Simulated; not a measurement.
Start from `CC(Cl)BN` and change one atom or group to get `C[CH](Cl)[GeH2][F]`.

PBE0-D4/def2-TZVP geometries, multiplicity 1. Each molecule was computed in one conformer, which needn't be the lowest.

Scalar relativity is left out up to krypton.

```csv
property,`CC(Cl)BN`
LUMO energy (B3LYP/def2-TZVPP) / eV,-0.26
HOMO–LUMO gap (B3LYP/def2-TZVPP) / eV,7.32
size of the dipole moment (B3LYP/def2-TZVPP) / D,2.97
HOMO energy (B3LYP/def2-TZVPP) / eV,-7.58
HOMO energy (ωB97M-V/def2-TZVPP) / eV,-10.10
HOMO–LUMO gap (PBE0/def2-TZVPP) / eV,7.79
```

Question: What does the change do to each property? (Best estimate.)

Answer: the program gave:
```tsv
property	`C[CH](Cl)[GeH2][F]`	shift
LUMO energy (B3LYP/def2-TZVPP) / eV	-0.29	-0.03
HOMO–LUMO gap (B3LYP/def2-TZVPP) / eV	7.67	0.35
size of the dipole moment (B3LYP/def2-TZVPP) / D	0.81	-2.16
HOMO energy (B3LYP/def2-TZVPP) / eV	-7.96	-0.38
HOMO energy (ωB97M-V/def2-TZVPP) / eV	-10.39	-0.29
HOMO–LUMO gap (PBE0/def2-TZVPP) / eV	8.15	0.36
```

Dipoles are sizes alone; their direction can turn.

B3LYP here is the variant with VWN-RPA as its local correlation; programs differ in this.

Positive LUMOs are unbound, so they and the gaps depend on the basis.

Wall times of runs on species here (11 to 12 atoms): PBE0-D4/def2-TZVPP single point (2 runs), 2.9 to 6.5 s each on 2 to 4 threads; PBE0-D4/def2-TZVP vibrational analysis, 2.8 min on 4 threads. They ran on AMD EPYC 7R13 or Arm Neoverse V1 (where recorded). Some hosts were shared, so the times are rough. The program was a development build.
